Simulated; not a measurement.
Total energies of C2H6FInO, SMILES `C[O][In]([CH3])[F]`.

```json
{"atom": "C1", "x (Å)": "-1.1980", "y (Å)": "0.8104", "z (Å)": "-1.9324"}
{"atom": "O2", "x (Å)": "-0.8835", "y (Å)": "0.8883", "z (Å)": "-0.5617"}
{"atom": "In3", "x (Å)": "0.3725", "y (Å)": "-0.3481", "z (Å)": "0.3088"}
{"atom": "C4", "x (Å)": "1.0649", "y (Å)": "-0.5238", "z (Å)": "2.3009"}
{"atom": "F5", "x (Å)": "0.9934", "y (Å)": "-1.5739", "z (Å)": "-1.0955"}
{"atom": "H6", "x (Å)": "-0.6756", "y (Å)": "0.0003", "z (Å)": "-2.4536"}
{"atom": "H7", "x (Å)": "-0.9374", "y (Å)": "1.7544", "z (Å)": "-2.4258"}
{"atom": "H8", "x (Å)": "-2.2761", "y (Å)": "0.6533", "z (Å)": "-2.0562"}
{"atom": "H9", "x (Å)": "1.4723", "y (Å)": "0.4312", "z (Å)": "2.6299"}
{"atom": "H10", "x (Å)": "1.8347", "y (Å)": "-1.2923", "z (Å)": "2.3379"}
{"atom": "H11", "x (Å)": "0.2329", "y (Å)": "-0.7998", "z (Å)": "2.9479"}
```

Total charge 0; spin multiplicity 1. Correlated methods include outer-core shells of In, which these sets cover unevenly. In: def2 effective core potential. Geometry: relaxed with PBE0-D4/def2-TZVP. It is one conformer, not always the lowest. Basis def2-TZVPP.

RPA on PBE orbitals: Hartree–Fock energy of these orbitals -442.80251 Eh, correlation -1.74624 Eh (frozen core).

```
functional  energy without D4 (Eh)  D4 term (kJ/mol)
    revPBE              -445.13646             -51.2
     BHLYP              -444.96096             -23.1
```

**Question.** Give the same for LDA (SPW92), PBE, BLYP, r2SCAN, B97M-V, PBE0, B3LYP, r2SCANh, r2SCAN0, HSE06 (plane-wave form), CAM-B3LYP, LC-ωPBE, ωB97X-V, ωB97M-V, B2PLYP, PBE-QIDH. (Best estimate.)

**Answer.** The calculation gave: 
| functional | energy without D4 (Eh) | D4 term (kJ/mol) |
| --- | --- | --- |
| LDA (SPW92) | -442.91714 | – |
| PBE | -444.88434 | -17.5 |
| BLYP | -445.06381 | -37.9 |
| r2SCAN | -445.11300 | -4.3 |
| B97M-V | -445.11200 | – |
| PBE0 | -444.89154 | -14.9 |
| B3LYP | -445.24416 | -28.3 |
| r2SCANh | -445.08414 | -4.6 |
| r2SCAN0 | -445.04274 | -5.1 |
| HSE06 (plane-wave form) | -444.87777 | -14.0 |
| CAM-B3LYP | -445.05693 | -15.2 |
| LC-ωPBE | -445.05612 | – |
| ωB97X-V | -445.06660 | – |
| ωB97M-V | -445.02064 | – |
| B2PLYP | -444.78003 | – |
| PBE-QIDH | -444.65619 | – |

B3LYP takes the VWN-RPA correlation (the form of Gaussian; ORCA's B3LYP/G). HSE06 is the plane-wave form, built on full-range PBE exchange. The double hybrids freeze the cores in their second-order part.

LC-ωPBE has ω = 0.4 bohr⁻¹.

Wall times of runs on this molecule (11 atoms): LC-wPBE/def2-TZVPP single point, 2.4 s; PBE0-D4/def2-TZVPP single point, 3.1 s; wB97X-V/def2-TZVPP single point, 7.5 s; wB97M-V/def2-TZVPP single point, 11 s; PBE0-D4/def2-TZVP relaxation, 54 s; PBE0-D4/def2-TZVP vibrational analysis, 2.9 min. They ran on 4 threads of Arm Neoverse V2. The hosts were shared, so the times are rough. The program was a development build.
